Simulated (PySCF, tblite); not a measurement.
Isomers of C6H6F2N (doublet state), one GFN2-xTB conformer each. Single-point energies are computed at B3LYP/pcH-1 (PySCF, gas phase, no added dispersion term), electronic only. GFN2-xTB treats the open shell by occupation alone, and not every SCF solution was tested for stability.

```tsv
SMILES	GFN2-xTB relative energy (kcal/mol)
FC(F)C1=N[C]1C1CC1	67.5
NC1=C(F)C[CH]C(F)=C1	0.0
```

Conformers: `[F:1][CH:2]([F:3])[C:4]1=[N:5][C:6]1[CH:7]1[CH2:8][CH2:9]1` (doublet state) with F1–C2–C4–N5 -74°, N5–C6–C7–C8 -151°.

Q: What does B3LYP/pcH-1 give for the same structures?

A: 
| SMILES | B3LYP/pcH-1 E (Eh) | B3LYP/pcH-1 (kcal/mol) | GFN2-xTB (kcal/mol) | point group |
| --- | --- | --- | --- | --- |
| NC1=C(F)C[CH]C(F)=C1 | -486.65450 | 0.0 | 0.0 | near Cs |
| FC(F)C1=N[C]1C1CC1 | -486.54778 | 67.0 | 67.5 | C1 |

Both levels put the same isomer lowest. As drawn, the lower has an N–H bond, which the higher lacks; the higher has a three-membered ring and two fluorines on one carbon, which the lower lacks.

Q: What happens when harmonic zero-point energies from GFN2-xTB frequencies are added?

A: 
```tsv
SMILES	ZPE (kcal/mol)	electronic (kcal/mol)	with ZPE (kcal/mol)
NC1=C(F)C[CH]C(F)=C1	66.5	0.0	0.0
FC(F)C1=N[C]1C1CC1	66.0	67.0	66.4
```

The zero-point energies span 0.5 kcal/mol. The order is unchanged.

Wall time of the runs with 15 atoms in the input: PySCF (2 runs), 77 s to 1.7 min each. They ran on one thread of Arm Neoverse V1. The hosts were shared with other jobs, which can slow a run.
